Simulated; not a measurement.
Species: Lr29+. Configuration: [Xe] 4f14 5d6.

Calculated with a radial shooting solver on a logarithmic mesh with Libxc functionals: Dirac Kohn-Sham, PBE, spin-unpolarised, spherical densities, finite nucleus; open shells fill j = l - 1/2 first; Fermi nuclear charge, rms radius 5.95 fm (estimated from 0.836 A^(1/3) + 0.57 fm).

Energy parts (hartree):
part                       energy
total                 -37383.2759
kinetic                49307.1513
electron-nucleus      -97481.4629
Hartree                11350.8587
exchange-correlation    -559.8231

Orbitals (lengths in bohr, moments of r in powers of bohr; <r^-3> diverges for s and p1/2; r(max) is where P^2 peaks; r(90%) holds 90 % of the orbital's charge):
| orbital | occ. | eigenvalue (hartree) | r(max) | <r^2> | r(90%) | <r^-3> |
|---|---|---|---|---|---|---|
| 1s1/2 | 2 | -5662.264 | 0.006496 | 0.0001871 | 0.0215 | - |
| 2s1/2 | 2 | -1130.628 | 0.04045 | 0.002700 | 0.0753 | - |
| 2p1/2 | 2 | -1097.638 | 0.02771 | 0.001800 | 0.0643 | - |
| 2p3/2 | 4 | -846.6433 | 0.03820 | 0.002952 | 0.0801 | 53710 |
| 3s1/2 | 2 | -317.5501 | 0.1151 | 0.01758 | 0.183 | - |
| 3p1/2 | 2 | -301.9808 | 0.1056 | 0.01555 | 0.175 | - |
| 3p3/2 | 4 | -242.3776 | 0.1261 | 0.02152 | 0.204 | 14050 |
| 3d3/2 | 4 | -217.9743 | 0.09602 | 0.01591 | 0.181 | 2527 |
| 3d5/2 | 6 | -206.7982 | 0.1013 | 0.01746 | 0.189 | 1804 |
| 4s1/2 | 2 | -107.2425 | 0.2544 | 0.07917 | 0.379 | - |
| 4p1/2 | 2 | -99.88629 | 0.2491 | 0.07760 | 0.378 | - |
| 4p3/2 | 4 | -83.30207 | 0.2871 | 0.1021 | 0.432 | 3998 |
| 4d3/2 | 4 | -71.74618 | 0.2732 | 0.09813 | 0.431 | 694.9 |
| 4d5/2 | 6 | -68.83375 | 0.2834 | 0.1053 | 0.446 | 481.0 |
| 4f5/2 | 6 | -53.68117 | 0.2341 | 0.09223 | 0.431 | 127.8 |
| 4f7/2 | 8 | -52.84522 | 0.2385 | 0.09538 | 0.438 | 117.7 |
| 5s1/2 | 2 | -45.98113 | 0.5062 | 0.2972 | 0.722 | - |
| 5p1/2 | 2 | -42.76151 | 0.5127 | 0.3086 | 0.739 | - |
| 5p3/2 | 4 | -37.74771 | 0.5785 | 0.3868 | 0.824 | 1242 |
| 5d3/2 | 4 | -32.82751 | 0.5958 | 0.4204 | 0.867 | 204.9 |
| 5d5/2 | 2 | -31.97462 | 0.6134 | 0.4434 | 0.889 | 142.8 |
| 6s1/2 | 0 | -25.30145 | 0.9073 | 0.8806 | 1.23 | - |
| 6p1/2 | 0 | -23.81529 | 0.9330 | 0.9322 | 1.26 | - |
| 6p3/2 | 0 | -21.78057 | 1.027 | 1.110 | 1.38 | 518.6 |

The highest occupied level is 5d5/2 at -870.07 eV. The electron density at the nucleus is 1.574e+07 e/bohr^3. The density falls to 0.001 e/bohr^3 at r = 1.46 bohr.

Cost: the run behind this took 0.17 s of wall time on one thread (processor not recorded).
